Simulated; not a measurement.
Species: the chromium ion Cr3+. Configuration: [Ar] 3d3 (the NIST ground configuration).

Method: Dirac Kohn-Sham, PW91, spin-unpolarised, spherical densities, finite nucleus; open shells fill j = l - 1/2 first; Fermi nuclear charge, rms radius 3.6452 fm; computed with a radial shooting solver on a logarithmic mesh with Libxc functionals.

Energy parts (hartree):
| part | energy |
|---|---|
| total | -1048.86708 |
| kinetic | 1061.26840 |
| electron-nucleus | -2474.44144 |
| Hartree | 412.17671 |
| exchange-correlation | -47.87076 |

Orbitals (lengths in bohr, moments of r in powers of bohr; <r^-3> diverges for s and p1/2; r(max) is where P^2 peaks; r(90%) holds 90 % of the orbital's charge):
\begin{tabular}{lrrrrrr}
orbital & occ. & eigenvalue (hartree) & <r^-3> & <r^2> & r(max) & r(90%) \\ \hline
1s1/2 & 2 & -217.5890 & - & 0.005432 & 0.04160 & 0.113 \\
2s1/2 & 2 & -26.00356 & - & 0.1015 & 0.2436 & 0.455 \\
2p1/2 & 2 & -22.30736 & - & 0.08199 & 0.1961 & 0.424 \\
2p3/2 & 4 & -21.98945 & 354.5 & 0.08368 & 0.1984 & 0.428 \\
3s1/2 & 2 & -4.14205 & - & 0.9075 & 0.7727 & 1.33 \\
3p1/2 & 2 & -3.10558 & - & 1.020 & 0.7861 & 1.43 \\
3p3/2 & 4 & -3.06614 & 44.28 & 1.037 & 0.7927 & 1.44 \\
3d3/2 & 3 & -1.44308 & 3.997 & 1.529 & 0.7907 & 1.85 \\
3d5/2 & 0 & -1.43902 & 3.944 & 1.537 & 0.7928 & 1.85 \\
4s1/2 & 0 & -1.07254 & - & 6.633 & 2.199 & 3.50 \\
4p1/2 & 0 & -0.84482 & - & 8.426 & 2.500 & 3.95 \\
4p3/2 & 0 & -0.83977 & 5.699 & 8.514 & 2.516 & 3.97 \\
\end{tabular}

The highest occupied level is 3d3/2 at -39.268 eV. The electron density at the nucleus is 1.144e+04 e/bohr^3. For comparison, the ionisation energy in NIST's Atomic Spectra Database is 49.16 eV (semi-empirical). In exact Kohn-Sham theory the highest level is minus the ionisation energy, but local and semilocal functionals leave it too shallow, through self-interaction and a potential that decays too fast; potentials with the right tail come closer. Summed over all electrons, <r^2> = 13.31 bohr^2, which gives a Langevin (diamagnetic) susceptibility term of -10.5 x 10^-6 cm^3/mol. The density falls to 0.001 e/bohr^3 at r = 2.80 bohr.

Beside tabulated values, note that spin-unpolarised runs miss the spin-polarisation part of the exchange energy of open shells.

Time and hardware: the calculation behind this needed 0.1 s of wall time on one thread (processor not recorded).
